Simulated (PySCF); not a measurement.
Members of one family of related compounds. Level of theory: PySCF, TDDFT CAM-B3LYP/def2-SVPD, vertical, gas phase, core orbitals frozen in the response. Geometries: PBE0-D3(BJ)/def2-SVP; one conformer of each isolated species. Triplets are in the Tamm–Dancoff approximation. 'Strongest' means the level of largest summed f among the lowest 10 singlets; it needn't be the same kind of state in each.

Task: Rank by computed HOMO–LUMO gap, lowest first.
A. B(CNMe)F3 (`C[N+]#[C-]->B(F)(F)F`)
B. B(OMe2)F3 (`CO(C)->B(F)(F)F`)
C. B(OCMe2)F3 (`CC(C)=O->B(F)(F)F`)
D. B(SMe2)F3 (`CS(C)->B(F)(F)F`)

Result: C (10.06 eV), D (10.39 eV), A (11.87 eV), B (12.03 eV).

| SMILES | gap (eV) | LUMO (eV) | first f ≥ 0.01 (nm) | α (au) | T1 (eV) | f (strongest) | S1 mainly |
| --- | --- | --- | --- | --- | --- | --- | --- |
| CC(C)=O->B(F)(F)F | 10.06 | -1.11 | 151 | 55.8 | 4.81 | 0.14 | H→L (96%) |
| CS(C)->B(F)(F)F | 10.39 | 0.77 | 165 | 62.1 | 6.33 | 0.17 | H→L+1 (83%) |
| C[N+]#[C-]->B(F)(F)F | 11.87 | 0.06 | 149 | 46.5 | 6.66 | 0.05 | H-3/H-2→L/L+1 (≥33%) |
| CO(C)->B(F)(F)F | 12.03 | 0.87 | 141 | 46.3 | 8.52 | 0.09 | H→L (82%) |

H and L stand for HOMO and LUMO. A slash joins orbitals within 0.01 eV of each other, whose weights are summed (≥ marks a lower bound).


Run times: 4 timed runs behind this (TDDFT CAM-B3LYP/def2-SVPD; inputs of 10 to 14 atoms) took 30 s to 2.3 min of wall time each, on one thread of various Arm Neoverse and Intel Xeon processors. The hosts were shared, so the times are rough.
